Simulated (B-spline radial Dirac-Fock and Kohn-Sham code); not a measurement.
Two-hole binding energies of Np

System: the free neptunium atom in the configuration 1s2 2s2 2p6 3s2 3p6 3d10 4s2 4p6 4d10 4f14 5s2 5p6 5d10 5f3 6s2 6p6 6d2 7s2 (an excited configuration).

Calculated with a radial finite-basis atomic code, using Dirac-Fock (average of configuration) total-energy differences with a finite nucleus, the Breit interaction including its frequency dependence, and self-energy and vacuum-polarisation corrections. U is the two-hole binding energy less the two single-hole energies, the effective repulsion of the holes after relaxation. Each two-hole energy is an average over J within one jj subconfiguration.

```csv
holes,E(a) (eV),E(b) (eV),E(ab) (eV),U (eV)
1s⁻²,118674.8,118674.8,239414.3,2064.7
1s⁻¹ 3d3/2⁻¹,118674.8,3863.8,122681.2,142.6
1s⁻¹ 3d5/2⁻¹,118674.8,3678.7,122486.3,132.8
2p1/2⁻²,21611.7,21611.7,43656.1,432.7
2s⁻¹ 2p3/2⁻¹,22444.1,17620.8,40340.3,275.3
2p1/2⁻¹ 3s⁻¹,21611.7,5759.9,27504.5,132.8
2s⁻¹ 3d5/2⁻¹,22444.1,3678.7,26252.9,130.1
2p1/2⁻¹ 3d5/2⁻¹,21611.7,3678.7,25424.3,133.8
2p3/2⁻¹ 3s⁻¹,17620.8,5759.9,23507.6,126.9
2p3/2⁻¹ 3d5/2⁻¹,17620.8,3678.7,21427.5,128.0
3p1/2⁻²,5383.9,5383.9,10873.1,105.2
4f5/2⁻²,427.2,427.2,891.7,37.2
5p1/2⁻²,285.9,285.9,593.1,21.2
5d3/2⁻¹ 5d5/2⁻¹,123.3,114.5,?,?
```

Q: Give the missing two-hole energy and U.

A: E(ab) = 254.5 eV and U = 16.7 eV.
